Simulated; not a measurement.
Task: The table gives one normalised radial function P(r) = r R(r) of Es2+ in [Rn] 5f11 (r in bohr). Method: scalar-relativistic Kohn-Sham, PBEsol, spin-polarised, spherical densities, point nucleus; open shells are filled with parallel spins first (spin-orbit coupling, left out, can overturn this in heavy ions); computed with a radial shooting solver on a logarithmic mesh with Libxc functionals.

r	P
0.0005056	0.0207
0.0005933	0.0228
0.0006907	0.0251
0.0008106	0.0275
0.0009512	0.0302
0.001107	0.0328
0.001299	0.0357
0.001525	0.0387
0.00179	0.0417
0.002083	0.0444
0.002445	0.0471
0.002869	0.0494
0.00334	0.0511
0.00392	0.0521
0.0046	0.0520
0.005355	0.0507
0.006284	0.0475
0.007374	0.0423
0.008654	0.0345
0.01007	0.0247
0.01182	0.0116
0.01387	-0.0041
0.01615	-0.0207
0.01895	-0.0390
0.02224	-0.0562
0.02589	-0.0692
0.03039	-0.0764
0.03566	-0.0738
0.04185	-0.0590
0.04871	-0.0327
0.05717	0.0055
0.06709	0.0487
0.0781	0.0851
0.09165	0.1062
0.1076	0.0984
0.1252	0.0593
0.1469	-0.0090
0.1724	-0.0851
0.2023	-0.1388
0.2356	-0.1422
0.2764	-0.0834
0.3244	0.0247
0.3777	0.1343
0.4432	0.2040
0.5201	0.1855
0.6055	0.0806
0.7105	-0.0850
0.8338	-0.2416
0.9785	-0.3239
1.139	-0.2991
1.337	-0.1654
1.569	0.0453
1.826	0.2693
2.143	0.4770
2.515	0.6122
2.928	0.6531
3.436	0.6073
4.032	0.4926
4.731	0.3460
5.508	0.2143
6.464	0.1097
7.585	0.0465
8.831	0.0169
10.36	0.0046

Which n and l does it have? It may be an empty orbital.

Result: n = 7, l = 0: the number of nodes gives n - l - 1 = 6, the rise at small r (about r^(l+1), flatter next to the nucleus through relativity) gives l, and the extent must fit the shell. The curve is that of 7s down; the table hardly tells the two spins apart. 7s down (empty): eigenvalue -15.282 eV, 6 radial nodes at r = 0.0133, 0.0560, 0.144, 0.314, 0.657, 1.52 bohr, <r> = 3.27 bohr, 90 % of the charge inside 4.67 bohr.

Run time: the calculation behind this took 0.32 s on one thread (processor not recorded).
